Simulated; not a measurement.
CH$_{8}$SiSn, SMILES `C[SiH2][SnH3]`. Total charge 0; spin multiplicity 1. Sn: def2 effective core potential.

Z-matrix (Å, degrees):
```
C
Si 1 1.876
H 1 1.092 2 110.8
H 1 1.092 2 110.5 3 120.0
H 1 1.092 2 110.8 3 -120.0
Sn 2 2.563 1 111.5 3 60.0
H 2 1.490 1 110.3 3 -179.3
H 2 1.490 1 110.3 3 -60.7
H 6 1.711 2 111.0 1 -59.8
H 6 1.711 2 111.0 1 59.4
H 6 1.708 2 111.9 1 179.8
```

**Question.** What are the harmonic wavenumbers in cm⁻¹ at PBE0-D4/def2-TZVP (finite differences of forces, unscaled)? (Estimate.)

**Answer.** The calculation gave: 63, 123, 160, 301, 314, 381, 460, 619, 663, 680, 714, 734, 740, 877, 889, 937, 1276, 1452, 1452, 1926, 1927, 1935, 2203, 2209, 3053, 3138, 3142.

**Question.** Is this a minimum?

**Answer.** Yes, all 27 modes are real.

**Question.** Give the ideal-gas thermochemistry at 298.15 K and 1 bar (rigid rotor, harmonic oscillator; point group Cs, symmetry number 1).

**Answer.** Zero-point energy 193.6 kJ/mol; H(298) − E = 215.1 kJ/mol; entropy 355.2 J/(mol·K), of which translation 172.7, rotation 111.8, vibration 70.8; G(298) − E = 109.2 kJ/mol. Modes under 100 cm⁻¹ are hindered rotations or soft bends, so the harmonic entropy is rough.

**Question.** And at 400, 500, 600, 800 and 1000 K?

**Answer.** 
| T (K) | H − E (kJ/mol) | S (J/mol/K) | G − E (kJ/mol) |
| --- | --- | --- | --- |
| 400 | 227.7 | 391.4 | 71.2 |
| 500 | 242.0 | 423.2 | 30.4 |
| 600 | 257.9 | 452.1 | -13.4 |
| 800 | 293.3 | 502.8 | -109.0 |
| 1000 | 332.4 | 546.5 | -214.0 |

Wall-clock times of runs on this molecule (11 atoms): PBE0-D4/def2-TZVP relaxation, 15 s; PBE0-D4/def2-TZVP vibrational analysis, 95 s. They ran on 4 threads of Arm Neoverse V2. The hosts were shared with other jobs. The program was a development build.
